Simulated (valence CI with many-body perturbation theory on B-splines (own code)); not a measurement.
Energy levels of Fr⁵⁵⁺

Calculated by valence CI with perturbative core correlation (CI+MBPT): four valence electrons over a frozen Dirac-Fock core [Ar] 3d10, a basis of 11 s, 11 p, 10 d, 8 f, 5 g, 2 h functions for each j, with the one-electron correlation potential Σ1 (screened to all orders), the two-electron term Σ2, the three-electron term Σ3, Breit, model QED; selected single and double excitations, second order for the rest, scaled by the run's own slope (own B-spline code, finite nucleus).

The last digits are not significant, and no measured levels were compared; by estimate large intervals hold to a few tenths of a per cent, small ones and those within an open d or f shell to about a per cent. Among the levels kept, up to 430 cm⁻¹ of a level comes from second order outside the variational space, and about a tenth of that is noise between levels of different J, which matters for small intervals.

Levels 91 to 135 of 183, with energies above the lowest level, (4s^2 4p1/2^2) J=0. "Leading %" is the weight of the configuration and term that name the level; weights of strongly mixed levels are sums over their largest components and can fall short, so below about 35 % the name and the second component can differ from the true leading terms, or belong to a minority configuration. In the jj column 3d3/2^4 stands for four electrons in 3d with j = 3/2. Lifetimes count E1, E2, E3, M1 and M2 decay at the calculated energies, and are blank where another channel may lead or the interval is too uncertain; long ones can be off by a factor of two.

| No. | Configuration | Term | J | E (eV) | Leading % | g | Lifetime | Leading jj |
| --- | --- | --- | --- | --- | --- | --- | --- | --- |
| 91 | 4p4 | 1D | 2 | 971.6 | 60 | 1.140 | 254 fs | 4p1/2 4p3/2^3 (87 %) |
| 92 | 4s 4p 4d2 | 5G° | 2 | 975.1 | 58 | 0.513 | 764 fs | 4s 4p1/2 4d3/2^2 (95 %) |
| 93 | 4s2 4d2 | 3F | 4 | 978.5 | 42 | 1.138 | 609 fs | 4s^2 4d5/2^2 (67 %) |
| 94 | 4s2 4d2 | 1D | 2 | 978.7 | 43 | 1.156 | 724 fs | 4s^2 4d5/2^2 (82 %) |
| 95 | 4p3 4d | 3F° | 4 | 979.0 | 47 | 1.242 | 853 fs | 4p1/2^2 4p3/2 4d5/2 (93 %) |
| 96 | 4p3 4d | 3D° | 2 | 984.7 | 33 | 1.234 | 667 fs | 4p1/2^2 4p3/2 4d5/2 (91 %) |
| 97 | 4s 4p 4d2 | 5G° | 3 | 986.3 | 29 | 0.991 | 763 fs | 4s 4p1/2 4d3/2^2 (94 %) |
| 98 | 4s2 4d2 | 1S | 0 | 987.1 | 64 |  | 758 fs | 4s^2 4d5/2^2 (93 %) |
| 99 | 4p3 4d | 3D° | 3 | 996.5 | 38 | 1.185 | 508 fs | 4p1/2^2 4p3/2 4d5/2 (87 %) |
| 100 | 4s 4p 4d2 | 5D° | 0 | 997.9 | 51 |  | 281 fs | 4s 4p1/2 4d3/2^2 (92 %) |
| 101 | 4p3 4d | 3D° | 1 | 1001.2 | 31 | 1.041 | 598 fs | 4p1/2^2 4p3/2 4d5/2 (87 %) |
| 102 | 4s 4p 4d2 | 3D° | 1 | 1005.1 | 23 | 1.039 | 242 fs | 4s 4p1/2 4d3/2^2 (94 %) |
| 103 | 4s 4p 4d2 | 3D° | 1 | 1005.7 | 29 | 0.850 | 201 fs | 4s 4p1/2 4d3/2^2 (91 %) |
| 104 | 4s 4p 4d2 | 3D° | 2 | 1009.3 | 28 | 1.149 | 159 fs | 4s 4p1/2 4d3/2^2 (90 %) |
| 105 | 4s 4p2 4d | 3D | 2 | 1017.8 | 26 | 1.390 | 247 fs | 4s 4p3/2^2 4d3/2 (94 %) |
| 106 | 4s 4p2 4d | 5P | 1 | 1018.8 | 38 | 1.760 | 257 fs | 4s 4p3/2^2 4d3/2 (97 %) |
| 107 | 4s 4p2 4d | 5D | 3 | 1021.1 | 24 | 1.309 | 275 fs | 4s 4p3/2^2 4d3/2 (91 %) |
| 108 | 4s 4p 4d2 | 5G° | 3 | 1026.5 | 28 | 1.111 | 1.53 ps | 4s 4p1/2 4d3/2 4d5/2 (84 %) |
| 109 | 4s 4p2 4d | 3F | 4 | 1027.6 | 45 | 1.221 | 253 fs | 4s 4p3/2^2 4d3/2 (92 %) |
| 110 | 4s 4p 4d2 | 5G° | 4 | 1028.3 | 29 | 1.085 | 2.85 ps | 4s 4p1/2 4d3/2 4d5/2 (82 %) |
| 111 | 4s 4p 4d2 | 5D° | 2 | 1029.2 | 26 | 1.217 | 1.20 ps | 4s 4p1/2 4d3/2 4d5/2 (89 %) |
| 112 | 4s 4p 4d2 | 5P° | 1 | 1031.6 | 38 | 1.830 | 1.20 ps | 4s 4p1/2 4d3/2 4d5/2 (97 %) |
| 113 | 4s 4p 4d2 | 3H° | 5 | 1036.9 | 25 | 1.111 | 4.76 ps | 4s 4p1/2 4d3/2 4d5/2 (77 %) |
| 114 | 4s 4p2 4d | 3D | 1 | 1038.6 | 51 | 0.775 | 187 fs | 4s 4p3/2^2 4d3/2 (94 %) |
| 115 | 4s 4p 4d2 | 3H° | 4 | 1040.3 | 37 | 0.963 | 1.74 ps | 4s 4p1/2 4d3/2 4d5/2 (84 %) |
| 116 | 4s 4p 4d2 | 3G° | 3 | 1043.3 | 40 | 1.010 | 1.24 ps | 4s 4p1/2 4d3/2 4d5/2 (86 %) |
| 117 | 4s 4p2 4d | 3P | 0 | 1043.4 | 85 |  | 170 fs | 4s 4p3/2^2 4d3/2 (82 %) |
| 118 | 4s 4p2 4f | 5G° | 2 | 1044.7 | 12 | 0.994 | 1.42 ps | 4s 4p1/2 4d3/2 4d5/2 (62 %) |
| 119 | 4s 4p2 4d | 3D | 2 | 1046.2 | 50 | 1.142 | 203 fs | 4s 4p3/2^2 4d3/2 (92 %) |
| 120 | 4s 4p2 4f | 5G° | 3 | 1047.3 | 33 | 1.064 | 954 fs | 4s 4p1/2 4p3/2 4f5/2 (77 %) |
| 121 | 4s 4p2 4f | 5F° | 1 | 1047.7 | 30 | 0.696 | 1.27 ps | 4s 4p1/2 4d3/2 4d5/2 (46 %) |
| 122 | 4s 4p2 4d | 3F | 3 | 1049.6 | 34 | 1.003 | 144 fs | 4s 4p3/2^2 4d3/2 (94 %) |
| 123 | 4s 4p2 4f | 5G° | 4 | 1049.7 | 19 | 1.197 | 484 fs | 4s 4p1/2 4p3/2 4f5/2 (48 %) |
| 124 | 4s 4p2 4f | 5F° | 2 | 1050.3 | 24 | 0.944 | 1.09 ps | 4s 4p1/2 4p3/2 4f5/2 (62 %) |
| 125 | 4s 4p2 4d | 3D | 1 | 1050.7 | 62 | 0.849 | 147 fs | 4s 4p3/2^2 4d3/2 (95 %) |
| 126 | 4s 4p2 4f | 5F° | 1 | 1051.7 | 44 | 0.488 | 1.08 ps | 4s 4p1/2 4p3/2 4f5/2 (56 %) |
| 127 | 4s 4p 4d2 | 3P° | 0 | 1052.1 | 46 |  | 1.04 ps | 4s 4p1/2 4d3/2 4d5/2 (91 %) |
| 128 | 4s 4p 4d2 | 5D° | 3 | 1052.2 | 11 | 1.168 | 328 fs | 4s 4p1/2 4d3/2 4d5/2 (65 %) |
| 129 | 4s 4p2 4d | 3F | 2 | 1052.7 | 30 | 1.023 | 123 fs | 4s 4p3/2^2 4d3/2 (92 %) |
| 130 | 4s 4p2 4d | 5F | 5 | 1053.6 | 59 | 1.312 | 1.45 ps | 4s 4p3/2^2 4d5/2 (98 %) |
| 131 | 4s 4p2 4f | 3G° | 4 | 1053.9 | 30 | 1.111 | 760 fs | 4s 4p1/2 4p3/2 4f5/2 (72 %) |
| 132 | 4s 4p 4d2 | 5D° | 2 | 1055.9 | 16 | 1.230 | 284 fs | 4s 4p1/2 4d3/2 4d5/2 (75 %) |
| 133 | 4s 4p2 4d | 3F | 4 | 1056.5 | 54 | 1.303 | 915 fs | 4s 4p3/2^2 4d5/2 (95 %) |
| 134 | 4s 4p 4d2 | 3G° | 3 | 1059.3 | 17 | 1.054 | 333 fs | 4s 4p1/2 4d3/2 4d5/2 (56 %) |
| 135 | 4s 4p2 4f | 5D° | 4 | 1059.9 | 35 | 1.235 | 1.26 ps | 4s 4p1/2 4p3/2 4f7/2 (68 %) |

Where two levels of one J and parity lie close, their mixing, g and order are uncertain.

Time and hardware: the run behind this took 2.5 min of wall time on one thread of Arm Neoverse V1. The host was shared with other jobs.
